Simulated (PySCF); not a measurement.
Structure elucidation problem

The spectra below were simulated for a compound CH9ClO2Si3.

¹H NMR (400 MHz, computed): δ 5.56 (t, 2H), 5.37 (t, 2H), 4.85 (s, 2H), 3.76 (s, 3H).

¹³C{¹H} NMR (computed): δ 49.2.

- GFN2-xTB geometry
- shieldings: GIAO PBE0/pcSseg-1
- code: PySCF 2.14.0 with density-fitted response routines
- a single conformation, gas phase, no relativistic terms, equivalent nuclei averaged

δ = σ(ref) − σ, references computed at the same level: TMS for ¹H (31.72 ppm), ¹³C (186.93 ppm).

**Question.** Propose a structure and justify it.

**Answer.** 
1. Rings plus π bonds: 0.
2. Carbon types of the structure: 1 × CH3, leaving 6 H on heteroatoms.
3. δC 49.2: methyl carbon bonded to O; pulled downfield by the heteroatom.
4. δH 5.56: hydrogen on a silicon bonded to O, Si.
5. δH 5.37: hydrogen on a silicon bonded to Cl, Si.
6. δH 4.85: hydrogen on a silicon bonded to 2 O.
7. δH 3.76: hydrogen on a methyl carbon bonded to O; its carbon carries O, an electronegative neighbour.

The compound is `CO[SiH2]O[SiH2][SiH2]Cl`.

The data come from this structure; uniqueness wasn't tested.

Shifts are as computed. Against solution values, carbons near 30 ppm lie about +3 ppm off and those near 130 ppm about +5 ppm. Of 1211 compounds with measured shifts, 218 miss one by over three times the rms of a fit or turn the order of signals round; such compounds aren't used in these exercises. No couplings were computed; multiplicities are counted from neighbouring protons, with m where these are inequivalent, close in shift, in a saturated or five-membered ring or joined by F or P, and br s for small geminal =CH2 splittings.

Timing: the PBE0/pcSseg-1 NMR shielding run behind this (16 atoms in its input) took 45 s of wall time on one thread of Intel Xeon Platinum 8259CL, with a peak memory of 0.85 GiB. The host was shared, so the time is rough.
